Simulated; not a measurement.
`C[O][GeH]([F])[O]C` + `[OH][Al]([F])[Cl]` → `C[O][GeH]([OH])[F]` + `C[O][Al]([F])[Cl]`  (redistribution)

Calculated with an electronic-structure code (gas phase, PBE0-D4/def2-TZVP geometries, no zero-point term in ΔE). CBS: MP2 limit from def2 TZ/QZ plus the TZ coupled-cluster correction, frozen cores. This one scheme is used for every species. DFT in def2-TZVPP. B3LYP here is the variant with VWN-RPA as its local correlation; programs differ in this. For Ge outer-core shells are correlated without core-valence functions, which leaves a few kJ/mol of doubt a bond. Scalar relativity is left out up to krypton. Each species was taken in one conformer, which may not be the lowest.

```csv
level,ΔE (kcal/mol)
PBE0-D4,0.1
B3LYP-D4,0.1
MP2/def2-QZVPP,0.7
CCSD/CBS(def2),0.5
```

Task: What does CCSD(T)/CBS give? (Best estimate.)

Result: The calculation gave: +0.6 kcal/mol. The listed levels differ from it by -0.5, -0.5, 0.1, -0.1 kcal/mol.

Largest T1 diagnostic among the species: 0.012.

In def2-TZVPP, CCSD(T) changes the Hartree–Fock value by +1.1 kcal/mol (the triples alone add +0.2 kcal/mol) and MP2 changes it by +1.1 kcal/mol.

CCSD(T)/CBS has its own doubt, a few kJ/mol and more with outer-core shells, so smaller differences from it don't rank the levels.

Wall times of runs on species here (5 to 8 atoms): CCSD(T)/def2-QZVPP single point, 3 s on one NVIDIA H100 GPU, with 2 threads; PBE0-D4/def2-TZVP vibrational analysis (2 runs), 35 s to 2.8 min each on 2 threads. The processor was AMD EPYC 7R13 (where recorded). Some hosts and some GPUs were shared, so the times are rough. The program was a development build.
